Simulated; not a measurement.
A set of 12 reactions (group exchange), with CCSD(T)/CBS values in kJ/mol:

```
                                                                   reaction     ΔE
                  `[Cl][GeH2][SeH]` + `CC=S` → `CC(=S)[SeH]` + `[Cl][GeH3]`   69.9
`CC(=O)/C=C(\O)C(C)C` + `[AlH2][Cl]` → `C[CH](C)[AlH][Cl]` + `CC(=O)/C=C\O`   10.1
                            `CCCCC(CC)CO` + `BC=O` → `BC(=O)CO` + `CCCCCCC`  -47.8
           `N[Si@H](F)S[Si@@H](N)Cl` + `BF` → `N[SiH](Cl)BF` + `N[SiH](F)S`   95.8
        `[BH2][Al]([CH3])[CH3]` + `[SnH4]` → `[CH3][Al]([CH3])[SnH3]` + BH₃  -80.9
                                  `SC1CCCCC1` + `CCC` → `CCCC1CCCCC1` + H₂S   -4.1
                `CC1(C)C=C1F` + `Cc1ccccc1O` → `Cc1cccc(O)c1C` + `CC1C=C1F`    6.5
                  `O=CO[SiH2][SiH2]O` + `COC` → `O[SiH2][SiH3]` + `COCOC=O`  142.5
                                      `FC1CCCCC1` + CH₄ → `CC1CCCCC1` + H–F  -24.6
                          `CC#N` + `N#[C][GeH3]` → `N#[C][GeH2][C]#N` + CH₄  -20.6
                         2 `CO[SiH](N)O` → `N[Si@H](O)O[Si@@H](N)O` + `COC`  -42.4
                                `N[SiH2]N` + `O=CO` → `N[SiH2]C(=O)O` + NH₃   68.4
```

Calculated with an electronic-structure code (gas phase, PBE0-D4/def2-TZVP geometries, no zero-point term in ΔE). CCSD(T)/CBS adds triple-zeta CCSD(T) − MP2 to the extrapolated MP2 energy (def2 sets, frozen cores). This one scheme is used for every species. Double bonds are as drawn, so ΔE can hold a change between cis and trans. Functionals use def2-TZVPP. B3LYP here is the variant with VWN-RPA as its local correlation; programs differ in this. def2 core potentials past Kr. For Ge, Se, Sn outer-core shells are correlated without core-valence functions, which leaves a few kJ/mol of doubt a bond. Scalar relativity is left out up to krypton. One conformer a species, not always the lowest. Close contacts that the SMILES don't draw, and that count in the energies: O···B 1.73 Å in `BC(=O)CO`.

(1) Give the mean, mean absolute and largest difference (level minus CCSD(T)/CBS, kJ/mol) for: r2SCAN-D4, B3LYP-D4, ωB97X-V, B2PLYP, PBE, r2SCAN, PBE0, MP2/def2-TZVPP, SCS-MP2/def2-TZVPP, HF/def2-QZVPP, MP2/def2-QZVPP, SCS-MP2/def2-QZVPP, HF/CBS(def2), MP2/CBS(def2). (An estimate is asked.)

The largest T1 diagnostic in the set is 0.021, for `BC=O` (customary mark 0.02).

CCSD(T)/CBS is a level of theory with its own doubt, and the functionals carry their triple-zeta basis error, so these figures describe this set and don't rank the functionals.

Answers

(1) The program gave:
```
             level  mean  mean absolute  largest
         r2SCAN-D4   0.9            5.5     18.8
          B3LYP-D4   1.7            4.0     17.9
           ωB97X-V   1.7            5.1     17.4
            B2PLYP   1.2            4.6     16.1
               PBE  -1.8           11.1    -20.5
            r2SCAN   0.9            6.4     20.7
              PBE0  -0.5            7.9    -19.1
    MP2/def2-TZVPP  -0.3            3.9      9.9
SCS-MP2/def2-TZVPP   0.5            2.4     -6.6
     HF/def2-QZVPP   6.6            9.8     28.4
    MP2/def2-QZVPP  -0.1            4.6     12.0
SCS-MP2/def2-QZVPP   0.7            2.3      5.1
      HF/CBS(def2)   6.7            9.8     28.3
     MP2/CBS(def2)  -0.1            5.1     13.5
```

Wall-clock times of runs on species here (2 to 27 atoms): PBE0-D4/def2-TZVPP single point (45 runs), 0.15 to 13 s each on 2 to 4 threads, plus one NVIDIA H100 GPU for 12 of the runs; r2SCAN-D4/def2-TZVPP single point (45 runs), 0.45 to 14 s each on 2 to 4 threads, plus one NVIDIA H100 GPU for 12 of the runs; CCSD(T)/def2-QZVPP single point (12 runs), 0.75 s to 8 min each on 2 to 4 threads, plus one NVIDIA H100 GPU for 3 of the runs; MP2/def2-QZVPP single point (33 runs), 3.3 to 52 s each on 2 to 4 threads, plus one NVIDIA H100 GPU for 12 of the runs; PBE0-D4/def2-TZVP relaxation (45 runs), 0.6 s to 2.6 min each on 2 to 4 threads, plus one NVIDIA H100 GPU for 12 of the runs; PBE0-D4/def2-TZVP vibrational analysis (30 runs), 1.2 s to 4.6 min each on 2 to 4 threads, plus one NVIDIA H100 GPU for one of the runs. They ran on various AMD EPYC, Arm Neoverse and Intel Xeon processors (where recorded). Some hosts and some GPUs were shared, and the program was a development build.
